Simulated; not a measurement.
## Match the barriers

Saddle point of CH$_{6}$ClNSi, closed shell (CH₅N ([CH3][NH2]) + SiHCl ([SiH][Cl]) → CH₆ClNSi ([CH3][NH][SiH2][Cl]); bonds formed: Si1–H3; dative contacts that become bonds: Si1–N4; bonds broken: H3–N4), PBE0-D4/def2-TZVP structure:

```json
{"atom": "Si1", "x (Å)": "-0.6410", "y (Å)": "0.0611", "z (Å)": "-1.5648"}
{"atom": "Cl2", "x (Å)": "1.0318", "y (Å)": "0.1010", "z (Å)": "-2.8240"}
{"atom": "H3", "x (Å)": "-1.4073", "y (Å)": "0.8781", "z (Å)": "-0.3755"}
{"atom": "N4", "x (Å)": "-0.1658", "y (Å)": "0.5563", "z (Å)": "0.1405"}
{"atom": "C5", "x (Å)": "0.3632", "y (Å)": "-0.2632", "z (Å)": "1.2282"}
{"atom": "H6", "x (Å)": "-0.8319", "y (Å)": "-1.3982", "z (Å)": "-1.2996"}
{"atom": "H7", "x (Å)": "0.1581", "y (Å)": "1.5165", "z (Å)": "0.1846"}
{"atom": "H8", "x (Å)": "-0.1369", "y (Å)": "-1.2303", "z (Å)": "1.2164"}
{"atom": "H9", "x (Å)": "0.1919", "y (Å)": "0.2067", "z (Å)": "2.1984"}
{"atom": "H10", "x (Å)": "1.4379", "y (Å)": "-0.4278", "z (Å)": "1.0957"}
```

Computed with an electronic-structure code (basis: def2-TZVPP, with def2-QZVPP for the basis limit); correlated methods freeze the cores. B3LYP uses VWN-RPA correlation. Extrapolation: Hartree–Fock as exp(−7.88 √X), correlation as X^−2.97. Four methods, as single points on the PBE0-D4 structures, gave these electronic barriers from the start structure: 135.4, 160.6, 185.1, 222.5 kJ/mol.

(1) The methods were, in alphabetical order, B3LYP-D4, BHLYP-D4, HF, PBE-D4. Which gave which? (Judge from chemistry; the calculation decides.)

T1 diagnostic: at most 0.013. The restricted Hartree–Fock reference is unstable towards an unrestricted one at one or more of these structures.

## Answers

(1) The calculation gives: PBE-D4 135.4; B3LYP-D4 160.6; BHLYP-D4 185.1; HF 222.5 kJ/mol. For comparison, CCSD(T) at an estimated basis limit (MP2 extrapolated from triple and quadruple zeta, plus CCSD(T) − MP2 in triple zeta) gives 166.3 kJ/mol.

Losses and insertions of silylenes and their heavier kin drive the gas-phase chemistry of silicon and germanium vapour deposition.

Labels in which every atom is bracketed show which atoms are joined, not bond orders.

For scale, one of the runs: CCSD(T)/def2-TZVPP, 230 basis functions, launched by `dft run in.yaml --threads 4 --pin off --events-out ev --progress --plain --max-ram 9574MiB`. Hardware: 4 CPU threads of an Arm Neoverse V1, shared host. Wall time 79 s; peak host memory 3.8 GiB.
